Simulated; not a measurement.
[Re(1,7-C2B9H11)(CO)3]- (C₅H₁₁B₉O₃Re⁻). Total charge -1; singlet. Geometry PBE-D4/def2-SVP.

Cartesian coordinates in Å:
```
B 0.874 1.864 -1.316
B -0.147 2.120 0.124
B 1.496 1.482 0.311
B 0.362 0.325 -2.068
B 0.156 0.765 1.239
B 1.811 0.378 -1.044
B -0.983 -0.355 -1.098
B 0.684 -1.002 -0.907
B -0.844 1.410 -1.347
C 1.322 -0.204 0.480
C -1.180 0.767 0.195
C 0.090 -3.182 1.064
C -2.401 -2.210 0.789
C -0.877 -1.420 2.898
O 0.608 -4.237 1.078
O -3.482 -2.640 0.626
O -0.979 -1.350 4.066
Re -0.664 -1.422 0.975
H 2.135 -0.659 1.063
H -2.181 1.018 0.570
H 1.311 2.801 -1.952
H -0.521 3.188 0.556
H 2.393 2.056 0.888
H 0.430 0.146 -3.266
H 0.128 1.038 2.417
H 2.950 0.187 -1.413
H -1.942 -0.829 -1.669
H 1.169 -2.037 -1.313
H -1.717 2.000 -1.946
```

In the def2 sets Re takes a core potential; there is no spin–orbit coupling. Single mean-field runs in def2-TZVP are fitted with def2-universal-jkfit.

Q: Estimate the orbital energies around the gap (eV) with HF/def2-TZVP, PBE-D4/def2-SVP, PBE-D4/def2-TZVP, r2SCAN-D4/def2-TZVP, PBE0-D4/def2-SVP.

A: 
```
orbital  HF/def2-TZVP  PBE-D4/def2-SVP  PBE-D4/def2-TZVP  r2SCAN-D4/def2-TZVP  PBE0-D4/def2-SVP
 HOMO−5         -7.78            -3.88             -4.04                -4.28             -5.12
 HOMO−4         -7.62            -3.87             -4.02                -4.28             -5.10
 HOMO−3         -6.88            -3.49             -3.64                -3.89             -4.65
 HOMO−2         -6.23            -2.72             -2.81                -3.02             -3.83
 HOMO−1         -5.65            -2.40             -2.52                -2.71             -3.46
   HOMO         -5.24            -2.22             -2.35                -2.52             -3.23
   LUMO          5.24             1.46              1.29                 1.45              2.26
 LUMO+1          5.64             1.70              1.54                 1.70              2.51
 LUMO+2          5.88             2.25              2.10                 2.32              3.20
 LUMO+3          5.95             2.57              2.41                 2.61              3.43
 LUMO+4          5.98             2.68              2.50                 2.74              3.60
 LUMO+5          6.15             2.72              2.53                 2.80              3.65
```

Time and hardware: 5 timed runs behind this (inputs of 29 atoms) took 2.7 to 4.9 s of wall time each (median 3.1 s), on one NVIDIA H100 GPU, with 2 threads of AMD EPYC 7R13. Of these: PBE0-D4/def2-SVP single point, 2.9 s; PBE-D4/def2-SVP single point, 3.1 s; PBE-D4/def2-TZVP single point, 4.8 s; r2SCAN-D4/def2-TZVP single point, 4.9 s. Launch command: `dft run in.yaml --threads 2 --pin off --events-out ev --progress --plain --max-ram 22528MiB --backend cuda --devices 0, --max-vram 18GiB`. This isn't a like-for-like benchmark. The hosts and some GPUs were shared, so the times are rough. The program was a development build.
